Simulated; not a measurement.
Nudged elastic band run: BClH6O2Si

input.yaml

```yaml
crystal:
  periodic: [false, false, false]
  atoms:
    - { symbol: B, position_ang: [-1.029239, 1.548033, -0.035053] }
    - { symbol: Cl, position_ang: [-0.401028, 2.250425, -1.550568] }
    - { symbol: O, position_ang: [-2.352121, 1.594674, 0.264417] }
    - { symbol: O, position_ang: [-0.145847, 0.9617, 0.805229] }
    - { symbol: H, position_ang: [1.022707, -1.056297, -1.348692] }
    - { symbol: Si, position_ang: [1.478284, -1.787983, -0.135658] }
    - { symbol: H, position_ang: [-2.890591, 2.030705, -0.407537] }
    - { symbol: H, position_ang: [-0.575136, 0.608405, 1.597084] }
    - { symbol: H, position_ang: [2.459006, -0.969143, 0.628494] }
    - { symbol: H, position_ang: [0.307292, -2.112447, 0.730147] }
    - { symbol: H, position_ang: [2.126772, -3.068171, -0.547765] }
basis:
  gaussian: { orbitals: def2-SVP }
hamiltonian:
  xc: b3lyp
neb:
  order_check: false
  images: 7
  f_tol: 0.03
  max_iterations: 60
  final_atoms:
    - { symbol: B, position_ang: [-0.76305157, 0.33061188, 0.31480967] }
    - { symbol: Cl, position_ang: [2.33718696, 1.14325159, -2.06573354] }
    - { symbol: O, position_ang: [-1.9505131, 0.43680465, 0.97351686] }
    - { symbol: O, position_ang: [-0.37788942, 1.41091687, -0.4382474] }
    - { symbol: H, position_ang: [1.21390537, 1.39913682, -1.45146448] }
    - { symbol: Si, position_ang: [0.46390795, -1.30604737, 0.37259319] }
    - { symbol: H, position_ang: [-2.18917838, -0.34063945, 1.49270954] }
    - { symbol: H, position_ang: [-1.01927747, 2.13899785, -0.40847692] }
    - { symbol: H, position_ang: [1.80857369, -0.96187102, 0.91878187] }
    - { symbol: H, position_ang: [-0.15010967, -2.33758294, 1.27160358] }
    - { symbol: H, position_ang: [0.62654463, -1.91367788, -0.97999435] }
  initial_path:
    images:
      - { positions_ang: [[-1.029239, 1.548033, -0.035053], [-0.401028, 2.250425, -1.550568], [-2.352121, 1.594674, 0.264417], [-0.145847, 0.9617, 0.805229], [1.022707, -1.056297, -1.348692], [1.478284, -1.787983, -0.135658], [-2.890591, 2.030705, -0.407537], [-0.575136, 0.608405, 1.597084], [2.459006, -0.969143, 0.628494], [0.307292, -2.112447, 0.730147], [2.126772, -3.068171, -0.547765]] }
      - { positions_ang: [[-0.87196867, 1.32173167, -0.01180805], [-0.25237524, 2.16976507, -1.5613403], [-2.20211368, 1.31672056, 0.19858033], [-0.0553327, 0.97710564, 0.90775956], [0.86388377, -0.7130169, -1.23548946], [1.31483003, -1.66147459, -0.10794206], [-2.70689164, 1.62043022, -0.52018346], [-0.50605472, 0.8509386, 1.6482406], [2.3764106, -0.9793249, 0.61072059], [0.21615012, -2.06597066, 0.78391248], [1.82356112, -2.83700372, -0.71235221]] }
      - { positions_ang: [[-0.71469833, 1.09543033, 0.0114369], [-0.10372248, 2.08910515, -1.57211261], [-2.05210635, 1.03876712, 0.13274365], [0.03518161, 0.99251127, 1.01029011], [0.70506054, -0.36973679, -1.12228693], [1.15137606, -1.53496618, -0.08022613], [-2.52319228, 1.21015544, -0.63282992], [-0.43697343, 1.09347221, 1.69939721], [2.2938152, -0.9895068, 0.59294717], [0.12500823, -2.01949431, 0.83767796], [1.52035024, -2.60583644, -0.87693942]] }
      - { positions_ang: [[-0.557428, 0.869129, 0.03468185], [0.04493028, 2.00844522, -1.58288491], [-1.90209903, 0.76081368, 0.06690698], [0.12569591, 1.00791691, 1.11282067], [0.54623731, -0.02645669, -1.00908439], [0.98792209, -1.40845778, -0.05251019], [-2.33949291, 0.79988066, -0.74547638], [-0.36789215, 1.33600581, 1.75055381], [2.21121981, -0.99968869, 0.57517376], [0.03386635, -1.97301797, 0.89144344], [1.21713935, -2.37466916, -1.04152663]] }
      - { positions_ang: [[-0.40015767, 0.64282767, 0.0579268], [0.19358304, 1.92778529, -1.59365721], [-1.7520917, 0.48286024, 0.0010703], [0.21621021, 1.02332255, 1.21535123], [0.38741408, 0.31682341, -0.89588186], [0.82446812, -1.28194937, -0.02479425], [-2.15579355, 0.38960588, -0.85812283], [-0.29881087, 1.57853942, 1.80171041], [2.12862441, -1.00987059, 0.55740035], [-0.05727554, -1.92654162, 0.94520891], [0.91392847, -2.14350188, -1.20611384]] }
      - { positions_ang: [[-0.49088115, 0.56477372, 0.12214752], [0.72948402, 1.73165187, -1.7116763], [-1.80169705, 0.47134634, 0.24418194], [0.0676853, 1.12022113, 0.80195157], [0.5940369, 0.58740177, -1.03477751], [0.73432808, -1.28797387, 0.07455261], [-2.16413976, 0.20704455, -0.27041474], [-0.47892752, 1.71865403, 1.24916358], [2.04861173, -0.9978707, 0.64774573], [-0.08048407, -2.02930195, 1.02680758], [0.84208251, -2.08604588, -1.14958397]] }
      - { positions_ang: [[-0.58160462, 0.48671977, 0.18636823], [1.265385, 1.53551844, -1.82969538], [-1.8513024, 0.45983244, 0.48729358], [-0.08083961, 1.21711971, 0.38855191], [0.80065973, 0.85798012, -1.17367317], [0.64418804, -1.29399837, 0.17389947], [-2.17248597, 0.02448321, 0.31729335], [-0.65904417, 1.85876864, 0.69661674], [1.96859905, -0.98587081, 0.73809111], [-0.1036926, -2.13206228, 1.10840625], [0.77023655, -2.02858988, -1.09305409]] }
      - { positions_ang: [[-0.6723281, 0.40866583, 0.25058895], [1.80128598, 1.33938502, -1.94771446], [-1.90090775, 0.44831855, 0.73040522], [-0.22936451, 1.31401829, -0.02484775], [1.00728255, 1.12855847, -1.31256882], [0.55404799, -1.30002287, 0.27324633], [-2.18083217, -0.15807812, 0.90500144], [-0.83916082, 1.99888325, 0.14406991], [1.88858637, -0.97387092, 0.82843649], [-0.12690113, -2.23482261, 1.19000491], [0.69839059, -1.97113388, -1.03652422]] }
      - { positions_ang: [[-0.76305157, 0.33061188, 0.31480967], [2.33718696, 1.14325159, -2.06573354], [-1.9505131, 0.43680465, 0.97351686], [-0.37788942, 1.41091687, -0.4382474], [1.21390537, 1.39913682, -1.45146448], [0.46390795, -1.30604737, 0.37259319], [-2.18917838, -0.34063945, 1.49270954], [-1.01927747, 2.13899785, -0.40847692], [1.80857369, -0.96187102, 0.91878187], [-0.15010967, -2.33758294, 1.27160358], [0.62654463, -1.91367788, -0.97999435]] }
```

Run as:

```bash
$ dft run input.yaml --threads 2 --pin off --max-ram 3072MiB --backend cpu --events-out ev --progress --plain --runs-dir out
```

Output, in part (warnings, iteration lines, the closing report on the highest movable image, with atoms numbered from 0):

```
NEB end point (image 0): max|allowed force component| = 2.554e-2 eV/Å (the criterion of neb.relax_end_points is 1.000e-2)
NEB end point (image 8): max|allowed force component| = 2.376e-2 eV/Å (the criterion of neb.relax_end_points is 1.000e-2)
NEB iter   1: max|band force component| = 8.108e1 eV/Å  barrier→ = 28.9871 eV  barrier← = 27.9512 eV  Δτ_max = 0.2000 Å  (234 SCF iters)
NEB iter   2: max|band force component| = 2.705e1 eV/Å  barrier→ = 9.9093 eV  barrier← = 8.8734 eV  Δτ_max = 0.1981 Å  (236 SCF iters)
NEB iter   3: max|band force component| = 1.545e1 eV/Å  barrier→ = 4.9699 eV  barrier← = 3.9340 eV  Δτ_max = 0.2000 Å  (215 SCF iters)
NEB iter   4: max|band force component| = 5.825e0 eV/Å  barrier→ = 2.3619 eV  barrier← = 1.3261 eV  Δτ_max = 0.1992 Å  (216 SCF iters)
NEB iter   5: max|band force component| = 2.457e0 eV/Å  barrier→ = 2.1175 eV  barrier← = 1.0816 eV  Δτ_max = 0.1988 Å  (213 SCF iters)
NEB iter   6: max|band force component| = 1.540e0 eV/Å  barrier→ = 1.9482 eV  barrier← = 0.9123 eV  Δτ_max = 0.2000 Å  (205 SCF iters)
NEB iter   7: max|band force component| = 7.696e-1 eV/Å  barrier→ = 2.0849 eV  barrier← = 1.0490 eV  Δτ_max = 0.1941 Å  (208 SCF iters)
NEB iter   8: max|band force component| = 5.333e0 eV/Å  barrier→ = 2.2528 eV  barrier← = 1.2170 eV  Δτ_max = 0.1000 Å  (208 SCF iters)
NEB iter   9: max|band force component| = 5.599e-1 eV/Å  barrier→ = 1.9182 eV  barrier← = 0.8823 eV  Δτ_max = 0.1327 Å  (204 SCF iters)
NEB iter  10: max|band force component| = 1.027e0 eV/Å  barrier→ = 1.7099 eV  barrier← = 0.6741 eV  CI = image 4  Δτ_max = 0.1998 Å  (200 SCF iters)
NEB iter  11: max|band force component| = 1.109e0 eV/Å  barrier→ = 1.8838 eV  barrier← = 0.8479 eV  CI = image 4  Δτ_max = 0.2000 Å  (204 SCF iters)
NEB iter  12: max|band force component| = 1.338e0 eV/Å  barrier→ = 2.5393 eV  barrier← = 1.5034 eV  CI = image 4  Δτ_max = 0.2000 Å  (197 SCF iters)
NEB iter  13: max|band force component| = 1.077e0 eV/Å  barrier→ = 2.6301 eV  barrier← = 1.5942 eV  CI = image 4  Δτ_max = 0.1986 Å  (202 SCF iters)
NEB iter  14: max|band force component| = 3.906e-1 eV/Å  barrier→ = 2.5273 eV  barrier← = 1.4914 eV  CI = image 4  Δτ_max = 0.1909 Å  (190 SCF iters)
NEB iter  15: max|band force component| = 4.939e-1 eV/Å  barrier→ = 2.4901 eV  barrier← = 1.4543 eV  CI = image 4  Δτ_max = 0.0998 Å  (193 SCF iters)
NEB iter  16: max|band force component| = 3.931e-1 eV/Å  barrier→ = 2.4688 eV  barrier← = 1.4330 eV  CI = image 4  Δτ_max = 0.1765 Å  (200 SCF iters)
NEB iter  17: max|band force component| = 2.266e-1 eV/Å  barrier→ = 2.4371 eV  barrier← = 1.4012 eV  CI = image 4  Δτ_max = 0.0578 Å  (194 SCF iters)
NEB iter  18: max|band force component| = 1.438e-1 eV/Å  barrier→ = 2.4304 eV  barrier← = 1.3945 eV  CI = image 4  Δτ_max = 0.0395 Å  (196 SCF iters)
NEB iter  19: max|band force component| = 1.150e-1 eV/Å  barrier→ = 2.4275 eV  barrier← = 1.3916 eV  CI = image 4  Δτ_max = 0.0954 Å  (190 SCF iters)
NEB iter  20: max|band force component| = 3.360e-1 eV/Å  barrier→ = 2.4260 eV  barrier← = 1.3901 eV  CI = image 4  Δτ_max = 0.0472 Å  (179 SCF iters)
NEB iter  21: max|band force component| = 3.620e-2 eV/Å  barrier→ = 2.4253 eV  barrier← = 1.3894 eV  CI = image 4  Δτ_max = 0.0529 Å  (179 SCF iters)
NEB iter  22: max|band force component| = 4.276e-2 eV/Å  barrier→ = 2.4251 eV  barrier← = 1.3893 eV  CI = image 4  Δτ_max = 0.0212 Å  (174 SCF iters)
NEB iter  23: max|band force component| = 3.877e-2 eV/Å  barrier→ = 2.4250 eV  barrier← = 1.3891 eV  CI = image 4  Δτ_max = 0.0144 Å  (165 SCF iters)
NEB iter  24: max|band force component| = 2.567e-2 eV/Å  barrier→ = 2.4248 eV  barrier← = 1.3890 eV  CI = image 4  Δτ_max = 0.0000 Å  (347 SCF iters)
Total energy: -25260.86963493 eV, -928.3198366513 hartree
Atom 0 at    -0.419833     0.594814     0.243375 Å, force     0.012305     0.006191     0.026205 eV/Å
Atom 1 at     0.503344     1.728238    -1.701644 Å, force    -0.001496    -0.007686     0.007184 eV/Å
Atom 2 at    -1.736875     0.461922    -0.076763 Å, force    -0.003261    -0.001572    -0.008162 eV/Å
Atom 3 at     0.017399     1.141968     1.402674 Å, force    -0.004333     0.002166    -0.024745 eV/Å
Atom 4 at     0.564912     0.364518    -0.711000 Å, force    -0.003740     0.007879    -0.007056 eV/Å
Atom 5 at     0.780904    -1.284741    -0.010650 Å, force    -0.007643     0.008999    -0.000265 eV/Å
Atom 6 at    -1.906117     0.360578    -1.022085 Å, force    -0.000291     0.004175     0.000154 eV/Å
Atom 7 at    -0.641889     1.728319     1.801301 Å, force    -0.000714    -0.004314     0.006276 eV/Å
Atom 8 at     2.250710    -1.149675     0.152319 Å, force     0.001206    -0.004718     0.000511 eV/Å
Atom 9 at     0.159874    -1.929861     1.178621 Å, force     0.003241    -0.003775    -0.002160 eV/Å
Atom 10 at     0.427670    -2.016178    -1.256051 Å, force     0.004726    -0.007347     0.002060 eV/Å
Dipole moment:    -0.261285    -0.441628     0.277240 e Å
```

The run converged. Neighbouring images differ by up to 2.1 eV, so the band resolves the path poorly. A vibrational analysis at the climbing image gives one clearly imaginary mode, 813i cm⁻¹: a first-order saddle point. The orbitals stay closed-shell, which can raise the energy where a bond breaks towards radicals; this wasn't checked here.

Final band (atoms are numbered from 1 in the order of the input):

```
image  path coordinate (Å)  energy (kcal/mol)  B1–Cl2 (Å)  H5–Si6 (Å)  B1–Si6 (Å)
    0                 0.00                0.0        1.78        1.49        4.17
    1                 1.46                0.3        1.78        1.49        3.93
    2                 2.91                0.9        1.79        1.49        3.87
    3                 4.37                7.9        1.80        1.48        3.22
    4                 5.83               55.9        2.43        1.80        2.24
    5                 7.27               29.1        3.27        2.81        2.05
    6                 8.71               25.0        3.49        3.35        2.04
    7                10.15               24.3        3.82        3.35        2.05
    8                11.59               23.9        3.99        3.35        2.05
```

Run time: 8.5 min on 2 threads of Arm Neoverse V1 (shared host), peak memory 0.24 GiB.
